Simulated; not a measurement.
Task: Ac II, 88 electrons, occupied as [Rn] 7s2. Calculated with a radial shooting solver on a logarithmic mesh with Libxc functionals: non-relativistic Kohn-Sham, exchange-only LDA, spin-polarised, spherical densities, point nucleus; relativity is left out, which matters for an element this heavy. Some entries of the table are withheld. Estimate them.

| orbital | occ. | eigenvalue (hartree) | <1/r> (bohr^-1) |
|---|---|---|---|
| 1s | 2 | -3443.276 | 88.40 |
| 2s | 2 | -592.8124 | 20.93 |
| 2p | 6 | -572.9500 | (1) |
| 3s | 2 | -147.5217 | 8.209 |
| 3p | 6 | -137.8546 | 8.175 |
| 3d | 10 | -119.7409 | 8.123 |
| 4s | 2 | -36.36629 | 3.686 |
| 4p | 6 | -31.96989 | 3.608 |
| 4d | 10 | -23.77881 | 3.452 |
| 4f | 14 | -12.48675 | 3.198 |
| 5s | 2 | (2) | (3) |
| 5p | 6 | -6.28321 | 1.590 |
| 5d | 10 | (4) | 1.380 |
| 6s | 2 | -1.41851 | 0.7212 |
| 6p | 6 | (5) | 0.6373 |
| 7s | 2 | -0.28422 | 0.2864 |

Result: 
(1) 2p <1/r> (bohr^-1): 20.98
(2) 5s eigenvalue (hartree): -7.93066
(3) 5s <1/r> (bohr^-1): 1.682
(4) 5d eigenvalue (hartree): -3.44234
(5) 6p eigenvalue (hartree): -0.96237

Time and hardware: the calculation behind this took 0.31 s of wall time on one thread (processor not recorded).
